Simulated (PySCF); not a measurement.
These are B3LYP-D3(BJ)/def2-TZVP // r2SCAN-D4/def2-SVP (PySCF) values and carry that method's errors. Isolated molecules, 0 K electronic values unless said otherwise. B3LYP has the VWN-RPA correlation part, as in Gaussian. 

Reference species: [Ag(C2H4)(CH3)] (neutral, multiplicity 1).

The LUMO comes out as -1.68 eV. The dipole moment is 4.23 D.

Changed species: [Ag(C2H4)(H)] (L = C2H4, X = H; the reference has L = C2H4, X = CH3).

Q: Predict the effect on the LUMO and dipole moment.

A: the LUMO decreases by 0.18 eV, to -1.86 eV; the dipole moment rises by 0.48 D, to 4.71 D.
